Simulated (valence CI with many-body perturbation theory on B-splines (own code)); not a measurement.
# Forbidden lines of Fl43+

Level of theory: relativistic CI+MBPT: three valence electrons over a frozen Dirac-Fock core [Xe] 4f14, radial functions for each j: 9 s, 9 p, 10 d, 8 f, 5 g, 3 h, 1 i, with the one-electron correlation potential Σ1, the two-electron term Σ2, the three-electron term Σ3, Breit, model QED; selected CI, second order for the rest (own B-spline code, finite nucleus).

The last digits are not significant, and no measured levels were compared; by estimate large intervals hold to a few tenths of a per cent, small ones and those within an open d or f shell to about a per cent. The list stops below the first excitations out of the core. Only levels of the ground parity were solved; by the run's estimate the other parity begins above the list, which can be wrong where configurations are misplaced. The start configuration was taken from a lighter ion of the sequence.

Lines 1 to 40 of 40 in falling wavelength, among levels below 1113100 cm⁻¹, chosen from the decays that carry over 1 % of a level's rate. Wavelengths and rates use the calculated energies. Electric multipoles are in the length gauge, E1 and E2 with the static RPA response of the core. S is in atomic units (e²a₀⁴ for E2 and M2, e²a₀⁶ for E3), for M1 in squared Bohr magnetons. Weak lines are less certain than strong ones. Lines between different terms over intervals too small for the method are left out, as are lines whose strength nearly cancels. The highest levels of a list are the least certain.

Levels are named by their leading jj configuration (3d3/2^4 stands for four electrons in 3d with j = 3/2), which in mixed levels can hold well under half, so a name can repeat and another be missing. Letters in brackets count levels of one name in rising energy.

| λ vac (Å) | Upper | Lower | Type | A (s⁻¹) | S (a.u.) |
| --- | --- | --- | --- | --- | --- |
| 3452 | (5d3/2^2 5d5/2) J=9/2 | (5d3/2^2 5d5/2) J=5/2 [a] | E2 | 1.09e-04 | 4.79e-04 |
| 3353 | (5d3/2^2 5d5/2) J=7/2 | (5d3/2^2 5d5/2) J=5/2 [a] | M1 | 2.57e+02 | 2.88e+00 |
| 1255 | (5d3/2^2 5d5/2) J=5/2 [b] | (5d3/2^2 5d5/2) J=3/2 | M1 | 9.20e+02 | 4.04e-01 |
| 335.3 | (5d3/2 5d5/2^2) J=3/2 [a] | (5d3/2^2 5d5/2) J=5/2 [b] | M1 | 4.85e+04 | 2.71e-01 |
| 325.9 | (5d3/2 5d5/2^2) J=5/2 [a] | (5d3/2^2 5d5/2) J=5/2 [b] | M1 | 2.37e+05 | 1.82e+00 |
| 298.8 | (5d3/2 5d5/2^2) J=7/2 [b] | (5d3/2^2 5d5/2) J=5/2 [b] | M1 | 7.58e+04 | 6.00e-01 |
| 298.1 | (5d3/2 5d5/2^2) J=5/2 [b] | (5d3/2^2 5d5/2) J=5/2 [b] | M1 | 2.64e+05 | 1.56e+00 |
| 297.0 | (5d3/2 5d5/2^2) J=7/2 [a] | (5d3/2^2 5d5/2) J=7/2 | M1 | 2.79e+05 | 2.17e+00 |
| 293.3 | (5d5/2^3) J=9/2 | (5d3/2 5d5/2^2) J=11/2 | M1 | 6.16e+04 | 5.76e-01 |
| 291.7 | (5d3/2^2 5d5/2) J=5/2 [a] | (5d3/2^3) J=3/2 | M1 | 8.68e+05 | 4.79e+00 |
| 284.1 | (5d3/2 5d5/2^2) J=9/2 | (5d3/2^2 5d5/2) J=7/2 | M1 | 3.14e+05 | 2.67e+00 |
| 283.4 | (5d3/2 5d5/2^2) J=9/2 | (5d3/2^2 5d5/2) J=9/2 | M1 | 5.51e+05 | 4.65e+00 |
| 280.5 | (5d3/2^2 5d5/2) J=3/2 | (5d3/2^3) J=3/2 | M1 | 6.71e+05 | 2.19e+00 |
| 275.8 | (5d3/2 5d5/2^2) J=3/2 [a] | (5d3/2^2 5d5/2) J=1/2 | M1 | 1.69e+05 | 5.26e-01 |
| 272.8 | (5d5/2^3) J=9/2 | (5d3/2 5d5/2^2) J=9/2 | M1 | 6.52e+05 | 4.91e+00 |
| 272.8 | (5d3/2 5d5/2^2) J=7/2 [a] | (5d3/2^2 5d5/2) J=5/2 [a] | M1 | 1.18e+06 | 7.12e+00 |
| 269.9 | (5d3/2 5d5/2^2) J=5/2 [a] | (5d3/2^2 5d5/2) J=7/2 | M1 | 3.04e+04 | 1.33e-01 |
| 269.7 | (5d3/2 5d5/2^2) J=1/2 | (5d3/2^2 5d5/2) J=1/2 | M1 | 1.01e+06 | 1.47e+00 |
| 268.9 | (5d3/2^2 5d5/2) J=1/2 | (5d3/2^3) J=3/2 | M1 | 2.48e+05 | 3.57e-01 |
| 268.9 | (5d3/2^2 5d5/2) J=1/2 | (5d3/2^3) J=3/2 | E2 | 7.41e+03 | 1.86e-02 |
| 268.4 | (5d3/2^2 5d5/2) J=7/2 | (5d3/2^3) J=3/2 | E2 | 2.87e+03 | 2.86e-02 |
| 264.6 | (5d3/2 5d5/2^2) J=3/2 [a] | (5d3/2^2 5d5/2) J=3/2 | M1 | 9.64e+05 | 2.65e+00 |
| 264.3 | (5d3/2 5d5/2^2) J=11/2 | (5d3/2^2 5d5/2) J=9/2 | M1 | 3.28e+05 | 2.70e+00 |
| 261.9 | (5d5/2^3) J=9/2 | (5d3/2 5d5/2^2) J=7/2 [a] | M1 | 9.16e+05 | 6.10e+00 |
| 259.0 | (5d3/2 5d5/2^2) J=1/2 | (5d3/2^2 5d5/2) J=3/2 | M1 | 6.73e+04 | 8.68e-02 |
| 258.7 | (5d3/2 5d5/2^2) J=5/2 [a] | (5d3/2^2 5d5/2) J=3/2 | M1 | 5.71e+05 | 2.20e+00 |
| 256.9 | (5d3/2 5d5/2^2) J=3/2 [b] | (5d3/2^2 5d5/2) J=5/2 [b] | M1 | 4.99e+05 | 1.25e+00 |
| 255.3 | (5d3/2 5d5/2^2) J=3/2 [a] | (5d3/2^2 5d5/2) J=5/2 [a] | M1 | 4.04e+05 | 9.98e-01 |
| 251.0 | (5d3/2 5d5/2^2) J=7/2 [b] | (5d3/2^2 5d5/2) J=7/2 | M1 | 1.80e+05 | 8.44e-01 |
| 250.5 | (5d3/2 5d5/2^2) J=5/2 [b] | (5d3/2^2 5d5/2) J=7/2 | M1 | 2.44e+05 | 8.53e-01 |
| 250.5 | (5d3/2 5d5/2^2) J=7/2 [b] | (5d3/2^2 5d5/2) J=9/2 | M1 | 1.35e+05 | 6.28e-01 |
| 249.8 | (5d3/2 5d5/2^2) J=5/2 [a] | (5d3/2^2 5d5/2) J=5/2 [a] | M1 | 9.36e+04 | 3.24e-01 |
| 233.5 | (5d3/2 5d5/2^2) J=7/2 [b] | (5d3/2^2 5d5/2) J=5/2 [a] | M1 | 2.20e+04 | 8.29e-02 |
| 233.1 | (5d3/2 5d5/2^2) J=5/2 [b] | (5d3/2^2 5d5/2) J=5/2 [a] | M1 | 2.11e+04 | 5.94e-02 |
| 229.2 | (5d3/2^2 5d5/2) J=5/2 [b] | (5d3/2^3) J=3/2 | M1 | 5.70e+04 | 1.53e-01 |
| 229.2 | (5d3/2^2 5d5/2) J=5/2 [b] | (5d3/2^3) J=3/2 | E2 | 3.34e+03 | 1.13e-02 |
| 220.8 | (5d3/2 5d5/2^2) J=3/2 [b] | (5d3/2^2 5d5/2) J=7/2 | E2 | 8.36e+03 | 1.57e-02 |
| 220.4 | (5d3/2 5d5/2^2) J=3/2 [b] | (5d3/2^2 5d5/2) J=1/2 | M1 | 1.04e+04 | 1.65e-02 |
| 213.2 | (5d3/2 5d5/2^2) J=3/2 [b] | (5d3/2^2 5d5/2) J=3/2 | M1 | 6.45e+04 | 9.27e-02 |
| 207.1 | (5d3/2 5d5/2^2) J=3/2 [b] | (5d3/2^2 5d5/2) J=5/2 [a] | M1 | 1.21e+05 | 1.60e-01 |

The calculation behind this took 64 s of wall time on one thread of Arm Neoverse V2. The host was shared, so the time is rough.
